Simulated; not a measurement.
Kinetic energies: the exact non-interacting value of the Kohn-Sham orbitals and orbital-free approximations, in hartree. Species: Kr [Kr]; Mo [Kr] 4d5 5s1; S13+ [He] 2s1. Method: non-relativistic Kohn-Sham, LDA (Slater exchange, Perdew-Wang correlation), spin-polarised, spherical densities, point nucleus; computed with a radial shooting solver on a logarithmic mesh with Libxc functionals. Every spin shell is full or empty, so the densities are truly spherical. Functionals are evaluated on that one density, not self-consistently.

functional           Kr       Mo     S13+
exact           2747.81  3970.41  270.590
Thomas-Fermi     2586.3   3749.0   243.68
von Weizsacker   1271.7   1746.5   251.44
TF + vW          3858.0   5495.6   495.12
TF + vW/9        2727.6   3943.1   271.62
LC94             2748.6   3973.1   271.10
APBEK            2750.7   3975.7   270.97
revAPBEK         2756.5   3983.5   273.16
Perdew 92        2727.9   3943.5   271.67
Thakkar          2734.3   3950.2   271.59
Pearson          2718.4   3931.7   259.62
LKT              3344.8   4784.4   418.73
PG1              3219.2   4611.7   399.24
DePristo-Kress   2745.5   3967.7   270.18
Ernzerhof        2736.9   3955.4   279.22

Time and hardware: 3 timed runs behind this needed 0.06 to 0.18 s of wall time each, on one thread (processor not recorded).
